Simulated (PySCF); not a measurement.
# MC anions for M along the halogens

CCSD(T) with double-zeta basis sets in PySCF, for the lowest determinant that a PBE0 search found; no spin–orbit coupling. De refers to high-spin ground-configuration atoms (the charge goes to the atom of lower measured ionisation energy or higher electron affinity, which is not always the lowest computed limit).

| M | basis | reference, frozen orbitals | charged atom | state (unpaired electrons) | Re (Å) | ωe (cm⁻¹) | De (eV) |
| --- | --- | --- | --- | --- | --- | --- | --- |
| F | aug-cc-pVDZ | UHF, 2 | F− | triplet (π ↑↑) | 1.492 | 717 | 2.41 |
| Cl | aug-cc-pVDZ/aug-cc-pV(D+d)Z | UHF, 6 | Cl− | triplet (π ↑↑) | 1.930 | 438 | n/a |
| Br | aug-pcseg-1 | UHF, 10 | Br− | triplet (π ↑↑) | 2.154 | 346 | 1.20 |
| At | def2-SVPD | UHF, 5 | At− | triplet (π ↑↑) | 2.461 | 323 | n/a |

The shortest bond is that of CF⁻ (1.492 Å), the longest that of AtC⁻ (2.461 Å).

The rows differ in basis set, which adds steps of its own.

Down a group the atoms grow and get heavier, so bonds lengthen and wavenumbers fall; this series shows no clear exception.

Correlated steps freeze the inner cores (2 to 10 orbitals); shallow outer-core shells are correlated. Correlated levels converge slowly with the basis: in double zeta they bind strong bonds too weakly, by up to about 1 eV, and carry superposition errors of some tenths. Spin–orbit coupling is left out, which matters for elements this heavy, above all for dissociation energies. For an ion De counts to the pair picked by the measured ionisation energies or electron affinities, which need not be the lowest pair at this level. States were picked by a PBE0 search and need not be the measured ground states.
